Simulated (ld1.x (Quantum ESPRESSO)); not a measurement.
**zinc: RRKJ pseudisation with LDA (PZ), scalar-relativistic reference atom.**

ld1.x (Quantum ESPRESSO) 7.5 was run on this input:

```
&input
   title='Zn', zed=30., rel=1, dft='PZ', iswitch=3,
   config='[Ar] 3d10 4s2 4p0',
   nld=3, rlderiv=1.10, eminld=-11.0, emaxld=5.0, deld=0.04
 /
 &inputp
   pseudotype=2, tm=.false., rho0=0.005, lloc=0,
   nlcc=.false.,
   file_pseudopw='Zn.UPF', file_wfcaegen='ae.wfc', file_wfcncgen='nc.wfc', file_beta='beta', file_chi='chi'
 /
3
3P  2  1   6.00   0.00  1.00  1.00  0.0
3D  3  2  10.00   0.00  0.85  0.85  0.0
3S  1  0   2.00   0.00  0.85  0.85  0.0
 &test
   configts(1)='3s2 3p6 3d10 4s2 4p0'
 /
```

Command:

```bash
ld1.x < Zn.in > Zn.out
```

Output (shortened: banner, matrices, multipoles, cross overlaps and the repeated all-electron block are left out):

```
Program LD1 v.7.5
     --------------------------- All-electron run ----------------------------

     Zn
     scalar relativistic calculation

     atomic number is 30.00
     dft =PZ   lsd =0 sic =0 latt =0  beta=0.20 tr2=1.0E-14
     Exchange-correlation= PZ
                           (   1   1   0   0   0   0   0)
     mesh =1201 r(mesh) =  99.36527 a.u. xmin = -7.00 dx = 0.01250
     1 Ry =  13.60569312 eV, c = 137.03599908

     n l     nl                  e(Ry)          e(Ha)          e(eV)
     1 0     1S 1( 2.00)      -698.7683      -349.3841     -9507.2266
     2 0     2S 1( 2.00)       -84.9778       -42.4889     -1156.1821
     2 1     2P 1( 6.00)       -73.7532       -36.8766     -1003.4636
     3 0     3S 1( 2.00)        -9.4537        -4.7269      -128.6247
     3 1     3P 1( 6.00)        -6.1195        -3.0598       -83.2607
     3 2     3D 1(10.00)        -0.7660        -0.3830       -10.4220
     4 0     4S 1( 2.00)        -0.4576        -0.2288        -6.2257
     4 1     4P 1( 0.00)        -0.0907        -0.0454        -1.2341

     final scf error:  8.3E-15 reached in  33 iterations

     Etot =   -3586.632149 Ry,   -1793.316075 Ha,  -48798.616369 eV

     Ekin =    3642.289282 Ry,    1821.144641 Ha,   49555.870230 eV
     Encl =   -8648.418389 Ry,   -4324.209195 Ha, -117667.726605 eV
     Eh   =    1557.020800 Ry,     778.510400 Ha,   21184.347187 eV
     Exc  =    -137.523841 Ry,     -68.761921 Ha,   -1871.107181 eV

     normalization and overlap integrals

     s(1S/1S) =  1.000000  <r> =   0.0504  <r2> =    0.0034  r(max) =   0.0329
     s(2S/2S) =  1.000000  <r> =   0.2266  <r2> =    0.0606  r(max) =   0.1894
     s(2P/2P) =  1.000000  <r> =   0.1985  <r2> =    0.0483  r(max) =   0.1513
     s(3S/3S) =  1.000000  <r> =   0.6823  <r2> =    0.5385  r(max) =   0.5908
     s(3P/3P) =  1.000000  <r> =   0.7141  <r2> =    0.6034  r(max) =   0.5908
     s(3D/3D) =  1.000000  <r> =   0.9120  <r2> =    1.1334  r(max) =   0.5620
     s(4S/4S) =  1.000000  <r> =   2.6302  <r2> =    8.1216  r(max) =   2.0882
     s(4P/4P) =  1.000000  <r> =   4.1466  <r2> =   21.1001  r(max) =   3.0383

     ------------------------ End of All-electron run ------------------------

     --------------------- Generating NC pseudopotential ---------------------

      Generating local pot.: lloc=0, matching radius rcloc =   0.8500

      Wfc   3P  rcut= 0.999  Estimated cut-off energy=      181.23 Ry
      This function has    0 nodes for 0 < r <    0.999

      Wfc   3D  rcut= 0.860  Estimated cut-off energy=      314.40 Ry
      This function has    0 nodes for 0 < r <    0.860

     ------------------- End of pseudopotential generation -------------------

     Computing logarithmic derivative in   1.09699
     Computing logarithmic derivative in   1.09699
     Computing the partial wave expansion
       no projector for channel:   0
     R is outside the sphere for l=    1 j= 0.00
     R is outside the sphere for l=    2 j= 0.00

     ---------------------- Testing the pseudopotential ----------------------

     Zn
     scalar relativistic calculation

     atomic number is 30.00   valence charge is 20.00
     dft =PZ   lsd =0 sic =0 latt =0  beta=0.20 tr2=1.0E-14
     mesh =1201 r(mesh) =  99.36527 xmin = -7.00 dx = 0.01250

     n l     nl             e AE (Ry)        e PS (Ry)    De AE-PS (Ry)
     1 0     3S   1( 2.00)       -9.45374       -9.45384        0.00010
     2 1     3P   1( 6.00)       -6.11955       -6.11956        0.00001
     3 2     3D   1(10.00)       -0.76600       -0.76601        0.00001
     2 0     4S   1( 2.00)       -0.45758       -0.47553        0.01795  !
     3 1     4P   1( 0.00)       -0.09070       -0.09239        0.00168

     eps = 8.7E-15  iter = 19

     Etot =   -3586.632149 Ry,   -1793.316075 Ha,  -48798.616369 eV
     Etotps =  -451.656146 Ry,    -225.828073 Ha,   -6145.094924 eV

     Ekin =     271.965255 Ry,     135.982627 Ha,    3700.275798 eV
     Encl =    -973.561214 Ry,    -486.780607 Ha,  -13245.975113 eV
     Ehrt =     400.358610 Ry,     200.179305 Ha,    5447.156384 eV
     Ecxc =     -40.756165 Ry,     -20.378082 Ha,    -554.515872 eV
     Epseu=    -109.662632 Ry,     -54.831316 Ha,   -1492.036121 eV

     ---------------------- End of pseudopotential test ----------------------
```

Generation and configuration tests took about 1.4 s on one core of a shared server CPU.
